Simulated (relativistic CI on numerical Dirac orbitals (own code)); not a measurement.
**Sensitivity of the levels of Es X to α and to the nuclear radius**

Calculated at this level of theory: Dirac-Coulomb-Breit CI, KLI orbitals optimised for each configuration, derivatives by finite differences, unscaled Slater integrals, QED left out (own radial code, finite nucleus).

Configurations in the expansion (outside the closed core [Xe] 4f14 5d10 6p6): 5f4.6s2, 5f6, 5f3.6s2.6d, 5f3.6s2.7s, 5f2.6s2.7s2. Levels of other configurations are missing.

With x = (α/α₀)² − 1 an excitation energy changes as ω = ω₀ + qx; K = 2q/ω₀ is the relative enhancement. Terms are leading LS components, so labels can repeat. The field-shift factor is F = δν/δ⟨r²⟩ for the transition from the lowest level.

Lowest level 5f4.6s2 5I_4.

```csv
Level,ω₀ (cm⁻¹),q (cm⁻¹),F (GHz/fm²)
5f4.6s2 5I_5,11172.7,12350,4.64
5f4.6s2 5F_2,18245.7,-4085,1.13
5f4.6s2 5I_6,19669.9,17640,7.09
5f4.6s2 5F_1,24729.0,9773,5.6
5f4.6s2 3G_4,25122.7,5801,4.65
5f4.6s2 5I_7,25415.7,17020,7.65
5f4.6s2 5F_3,29078.5,10480,6.33
5f4.6s2 3K_8,29604.7,14740,7.58
5f4.6s2 5G_2,30518.5,9077,6.11
5f4.6s2 5G_3,32078.1,9256,6.35
5f4.6s2 5S_2,32529.3,13030,7.41
5f4.6s2 3K_6,35864.1,18990,9.51
5f4.6s2 3G_5,37418.2,14480,8.43
5f4.6s2 3L_7,38580.5,21590,10.5
5f4.6s2 5F_4,40057.1,20520,10.3
5f4.6s2 3M_8,41801.2,23270,11.3
5f4.6s2 5D_0,45446.6,-883.1,5.2
5f4.6s2 5G_4,45800.6,21690,11.4
5f4.6s2 5F_2,46724.0,22240,11.6
5f4.6s2 3G_3,47285.2,22720,11.8
5f4.6s2 5F_5,48603.9,25620,12.7
5f4.6s2 3P_1,50126.1,22550,12.2
5f4.6s2 3F_2,50515.9,20010,11.5
```

At this charge energies of transitions that change n are usually good to better than 1 %, and those within a shell (Δn = 0) to a few per cent. Terms inside the open d or f shell come out 10 to 20 % too wide with unscaled integrals. Levels and lines within the n = 5 or 6 shells can be off by up to 10 % or somewhat more, and those that change n by about 2 %, since core polarisation is missing.

Which transition from the lowest level has the largest |K|?

5f4.6s2 5I_5 at 11172.7 cm⁻¹, K = 2.21.
